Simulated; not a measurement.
The numbers below are computed, except where a source is named.
How relativity changes the ionisation of the radium ion Ra+ ([Rn] 7s1) to Ra2+ ([Rn]). Spin-unpolarised spherical Kohn-Sham, PBEsol, point nucleus unless stated (finite: rms radius 5.7211 fm), a radial shooting solver on a logarithmic mesh with Libxc functionals. A level marked "c x" has the speed of light scaled by that factor.

non-rel.: E(Ra+) (hartree) -23093.0402; E(Ra2+) (hartree) -23092.7069; IE (eV) 9.070; HOMO 7s; <r> HOMO (bohr) 4.721
scalar-rel.: E(Ra+) (hartree) -24967.8047; E(Ra2+) (hartree) -24967.4344; IE (eV) 10.075; HOMO 7s; <r> HOMO (bohr) 4.275
scalar-rel., finite nucleus: E(Ra+) (hartree) -24956.4567; E(Ra2+) (hartree) -24956.0867; IE (eV) 10.068; HOMO 7s; <r> HOMO (bohr) 4.278
Dirac: E(Ra+) (hartree) -25043.7157; E(Ra2+) (hartree) -25043.3460; IE (eV) 10.061; HOMO 7s1/2; <r> HOMO (bohr) 4.284
Dirac, finite nucleus: E(Ra+) (hartree) -25032.1784; E(Ra2+) (hartree) -25031.8089; IE (eV) 10.054; HOMO 7s1/2; <r> HOMO (bohr) 4.287
Dirac, c x 1.5: E(Ra+) (hartree) -23848.2339; E(Ra2+) (hartree) -23847.8874; IE (eV) 9.431; HOMO 7s1/2; <r> HOMO (bohr) 4.548
Dirac, c x 2: E(Ra+) (hartree) -23500.6250; E(Ra2+) (hartree) -23500.2846; IE (eV) 9.261; HOMO 7s1/2; <r> HOMO (bohr) 4.627
Dirac, c x 100: E(Ra+) (hartree) -23093.1954; E(Ra2+) (hartree) -23092.8621; IE (eV) 9.070; HOMO 7s1/2; <r> HOMO (bohr) 4.721

NIST Atomic Spectra Database: 10.147 eV (measured). The relativistic part of the total energy of Ra+ is -1939 hartree (Dirac, finite nucleus), 8.4 % of the non-relativistic value. Spin polarisation and multiplet splitting of open shells are left out at every level.

Beside tabulated values, note that relativity, absent from the non-relativistic runs, is large for the heavy elements, and spin-unpolarised runs miss the spin-polarisation part of the exchange energy of open shells, and scalar-relativistic runs lack spin-orbit coupling.

Time and hardware: 16 timed runs behind this took 0.17 to 0.27 s of wall time each (median 0.25 s), on one thread (processor not recorded).
